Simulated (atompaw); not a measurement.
Ga: PAW (atompaw) pseudisation with LDA (PW92), scalar-relativistic reference atom.

atompaw 4.2.0.5 was run on this input:

```
Ga 31
LDA-PW scalarrelativistic loggrid 1500 logderivrange -4 5 226
4 4 3 0 0 0
4 1 0.5
0 0 0
c
c
c
v
c
c
v
v
2
2.65 1.90 2.40 2.25
y
0.8
n
y
1
n
y
1.7
n
custom rrkj vanderbiltortho sinc
3 0.5 troulliermartins
2.00
2.65
2.65
2.65
1.30
1.30
PWSCFOUT
UPFDX 0.0125d0 UPFXMIN -7.d0 UPFZMESH 31.d0
END
```

Command:

```bash
atompaw < Ga.input > Ga.log
```

The program printed (summary file):

```
[... start of the log left out ...]
   Valence                  :     -271.95528388507648

 PAW parameters:
       lmax =            2
         rc =    2.6616381900736852
        irc =         1095
   rc_shape =    1.9018054861626086
    rc_vloc =    2.4063275908263626
    rc_core =    2.2498745245581104
   Vloc: Norm-conserving Troullier-Martins with l= 3;e=   5.0000E-01
   Projector type: RRKJ pseudization + Vanderbilt ortho.
   Sinc^2 compensation charge shape zeroed at   1.9018E+00

 Number of basis functions     6
 No.   n  nodes  l      Energy         Cp coeff         Occ
  1    4    3    0   -0.9332310E+00 -0.3978902E+03  0.2000000E+01
  2  999    4    0    0.8000000E+00 -0.2382721E+02  0.0000000E+00
  3    4    2    1   -0.4275686E+00  0.1078775E+03  0.5000000E+00
  4  999    3    1    0.1000000E+01  0.5448169E-01  0.0000000E+00
  5    3    0    2   -0.1711195E+01 -0.6033476E+00  0.1000000E+02
  6  999    1    2    0.1700000E+01 -0.1246048E+00  0.0000000E+00

 Eigenvalues of overlap operator (in the basis of projectors):
    1       -1.11730132E-01
    2        2.19417042E-03
    3        2.32106229E-01
    4        2.20226117E+01
    5        3.42251548E+01
    6        9.48263109E+04

The overlap operator has at least one negative eigenvalue!
It might be not positive definite...
Program is stopping.
This probably means that your projectors are too similar
or that your PAW basis is incomplete.
Advice: try to change your input parameters (f.i. : reference energies).
```

The run stopped because the overlap operator built from these waves and projectors is not positive definite.

The run took about 3.6 s on one core of a shared server CPU.
